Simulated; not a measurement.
Saddle point of C$_{2}$H$_{17}$NSi$_{4}$Zn, singlet (Si₄NH₁₁ ([NH2][Si]([SiH3])([SiH3])[SiH3]) + C₂H₆Zn ([CH3][Zn][CH3]) → CH₁₃NSi₄Zn ([CH3][Zn][NH][Si]([SiH3])([SiH3])[SiH3]) + CH₄; bonds formed: Zn1–N5, C2–H4; bonds broken: Zn1–C2, H4–N5), PBE0-D4/def2-TZVP structure:

```csv
atom,x (Å),y (Å),z (Å)
Zn1,-0.9282,0.1810,-1.7872
C2,-2.7739,0.0592,-0.5574
C3,-0.4261,1.1041,-3.4252
H4,-1.5722,-0.6898,-0.2927
N5,-0.3349,-1.1362,-0.3129
Si6,0.7497,-0.5407,0.9132
Si7,0.6919,-1.7663,2.9105
Si8,2.9642,-0.4009,0.1552
Si9,0.0766,1.6642,1.3527
H10,-3.4537,-0.2314,-1.3645
H11,-2.8603,1.1400,-0.4017
H12,-3.1649,-0.4057,0.3546
H13,-0.7977,2.1312,-3.4173
H14,0.6600,1.1293,-3.5363
H15,-0.8477,0.5994,-4.2978
H16,-0.2118,-2.1069,-0.5797
H17,1.1265,-3.1730,2.6799
H18,-0.6862,-1.7932,3.4745
H19,1.6052,-1.1528,3.9142
H20,3.8544,0.1488,1.2148
H21,3.0421,0.4874,-1.0389
H22,3.4743,-1.7451,-0.2366
H23,-0.1314,2.3738,0.0527
H24,1.1398,2.3815,2.1062
H25,-1.1961,1.7424,2.1200
```

Energies are electronic, without zero-point energy. Barriers and step energies count from the start structure reached by relaxing down the imaginary mode; all methods use the PBE0-D4 structures, on which another method's saddle can fall below an end. Basis: def2-TZVPP, with def2-QZVPP for the basis limit; cores frozen in the correlated methods. The 3s and 3p shells of Cu and Zn are frozen; filled d shells are correlated. B3LYP uses VWN-RPA correlation. Extrapolation: Hartree–Fock as exp(−7.88 √X), correlation as X^−2.97.

```csv
method,barrier (kcal/mol),step energy (kcal/mol)
SPW92,?,-6.12
PBE-D4,26.65,-8.82
BLYP-D4,30.18,-10.03
r2SCAN-D4,?,-9.40
B97M-V,?,-10.97
PBE0-D4,28.89,-8.64
B3LYP-D4,31.73,-9.84
r2SCAN0-D4,29.44,-9.08
BHLYP-D4,34.55,-9.82
CAM-B3LYP-D4,32.66,-9.73
wB97X-V,32.62,-9.22
wB97M-V,32.40,-8.41
B2PLYP,31.18,-11.37
PBE-QIDH,29.78,-9.65
RPA on PBE,31.35,-10.15
HF,40.11,-13.48
MP2,30.16,-10.48
CCSD,33.15,-10.17
CCSD(T),31.15,-9.82
```

Task: Fill in the withheld barriers. (Judge from chemistry; the value comes from the calculation.)

Result: Computed: B97M-V 31.19; r2SCAN-D4 27.67; SPW92 22.26 kcal/mol. Each is the energy of the saddle less that of the start structure, by the same method.

For comparison, the barrier by CCSD(T) at an estimated basis limit (MP2 extrapolated from triple and quadruple zeta, plus CCSD(T) − MP2 in triple zeta) is 31.04 kcal/mol.

No T1 diagnostic of these runs exceeds 0.015.

The step is the kind of exchange with an N–H group that builds nitride films in atomic layer and chemical vapour deposition. Here a small cluster stands in for the surface site.

Labels in which every atom is bracketed show which atoms are joined, not bond orders.

For scale, one of the runs: CCSD(T)/def2-TZVPP, 563 basis functions, launched by `dft run in.yaml --threads 11 --pin off --events-out ev --progress --plain --max-ram 174080MiB --backend cuda --devices 0, --max-vram 75GiB`. Time: 44 s of wall clock on 11 CPU threads of an AMD EPYC 7R13 and one NVIDIA H100; the host was shared. Peak host memory: 1.6 GiB.
